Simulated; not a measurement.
Reaction (redistribution): `[NH2][GeH2][CH]=O` + `CBO[SiH](N)F` → `[NH2][GeH2][O][SiH](N)F` + `CBC=O`

Calculated with an electronic-structure code (gas phase, PBE0-D4/def2-TZVP geometries, no zero-point term in ΔE). CBS: MP2 limit from def2 TZ/QZ plus the TZ coupled-cluster correction, frozen cores. Functionals use def2-TZVPP. B3LYP here is the variant with VWN-RPA as its local correlation; programs differ in this. For Ge outer-core shells are correlated without core-valence functions, which leaves a few kJ/mol of doubt a bond. Scalar relativity is left out up to krypton. One conformer a species, not always the lowest.

```json
{"level": "PBE-D4", "ΔE (kcal/mol)": "14.3", "difference from CCSD(T)/CBS": "0.7"}
{"level": "r2SCAN-D4", "ΔE (kcal/mol)": "13.4", "difference from CCSD(T)/CBS": "-0.2"}
{"level": "B3LYP-D4", "ΔE (kcal/mol)": "14.1", "difference from CCSD(T)/CBS": "0.5"}
{"level": "ωB97X-V", "ΔE (kcal/mol)": "13.0", "difference from CCSD(T)/CBS": "-0.6"}
{"level": "ωB97M-V", "ΔE (kcal/mol)": "13.9", "difference from CCSD(T)/CBS": "0.3"}
{"level": "B2PLYP", "ΔE (kcal/mol)": "14.3", "difference from CCSD(T)/CBS": "0.7"}
{"level": "PBE", "ΔE (kcal/mol)": "15.3", "difference from CCSD(T)/CBS": "1.7"}
{"level": "r2SCAN", "ΔE (kcal/mol)": "13.6", "difference from CCSD(T)/CBS": "0.0"}
{"level": "PBE0", "ΔE (kcal/mol)": "15.0", "difference from CCSD(T)/CBS": "1.4"}
{"level": "SCS-MP2/def2-TZVPP", "ΔE (kcal/mol)": "12.8", "difference from CCSD(T)/CBS": "-0.8"}
{"level": "CCSD/def2-TZVPP", "ΔE (kcal/mol)": "13.6", "difference from CCSD(T)/CBS": "0.0"}
{"level": "CCSD(T)/def2-TZVPP", "ΔE (kcal/mol)": "13.5", "difference from CCSD(T)/CBS": "-0.1"}
{"level": "HF/def2-QZVPP", "ΔE (kcal/mol)": "13.3", "difference from CCSD(T)/CBS": "-0.3"}
{"level": "MP2/def2-QZVPP", "ΔE (kcal/mol)": "13.1", "difference from CCSD(T)/CBS": "-0.5"}
{"level": "SCS-MP2/def2-QZVPP", "ΔE (kcal/mol)": "13.0", "difference from CCSD(T)/CBS": "-0.6"}
{"level": "CCSD/CBS(def2)", "ΔE (kcal/mol)": "13.7", "difference from CCSD(T)/CBS": "0.1"}
{"level": "CCSD(T)/CBS", "ΔE (kcal/mol)": "13.6", "difference from CCSD(T)/CBS": "0"}
```

Largest T1 diagnostic among the species: 0.016.

The D4 term adds −1.6 kcal/mol with B3LYP and −0.9 kcal/mol with PBE0; it sums over pairs of atoms, weighted by their polarisabilities, and B3LYP, whose exchange is more repulsive, gets the larger term.

CCSD(T)/CBS has its own doubt, a few kJ/mol and more with outer-core shells, so smaller differences from it don't rank the levels.

Wall times of runs on species here (9 to 13 atoms): PBE0-D4/def2-TZVPP single point (4 runs), 2.2 to 7 s each on 2 to 4 threads, plus one NVIDIA H100 GPU for 2 of the runs; r2SCAN-D4/def2-TZVPP single point (4 runs), 2.5 to 10 s each on 2 to 4 threads, plus one NVIDIA H100 GPU for 2 of the runs; B97M-V/def2-TZVPP single point, 18 s on 2 threads; PBE0-D4/def2-TZVP vibrational analysis, 5.1 min on 2 threads. They ran on various AMD EPYC and Arm Neoverse processors. The hosts and some GPUs were shared, and the program was a development build.
